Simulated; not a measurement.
Isolated molecules relaxed with PBE0-D4/def2-TZVP; ΔE leaves out vibrations. CCSD(T)/CBS is the MP2 limit (def2-TZVPP, def2-QZVPP) plus CCSD(T) − MP2 in def2-TZVPP, frozen cores. Elements past krypton have def2 core potentials. For Hf outer-core shells are correlated without core-valence functions, which leaves a few kJ/mol of doubt a bond. One conformer a species, not always the lowest.

Reaction (redistribution): `C#[C][Hf]([F])([F])[F]` + `CC[SiH2]N` → `[NH2][Hf]([F])([F])[F]` + `C#C[SiH2]CC`

| species | HF/def2-QZVPP energy (Eh) |
| --- | --- |
| `C#[C][Hf]([F])([F])[F]` | -422.52464 |
| `CC[SiH2]N` | -424.47503 |
| `[NH2][Hf]([F])([F])[F]` | -401.90518 |
| `C#C[SiH2]CC` | -445.10176 |

**Question.** Work out ΔE.

**Answer.** ΔE = (-401.90518) + (-445.10176) − (-422.52464) − (-424.47503) = -0.00727 Eh = -19.1 kJ/mol. CCSD(T)/CBS gives -27.9 kJ/mol.

Largest T1 diagnostic among the species: 0.016.

In def2-TZVPP, CCSD(T) changes the Hartree–Fock value by −4.8 kJ/mol (the triples alone add +0.3 kJ/mol) and MP2 changes it by −6.8 kJ/mol.

Wall times of runs on species here (7 to 13 atoms): PBE0-D4/def2-TZVPP single point (4 runs), 2 to 3.1 s each; CCSD(T)/def2-TZVPP single point (4 runs), 2.2 to 3.8 min each. They ran on 4 threads of Arm Neoverse V1 or Arm Neoverse V2. The hosts were shared with other jobs. The program was a development build.
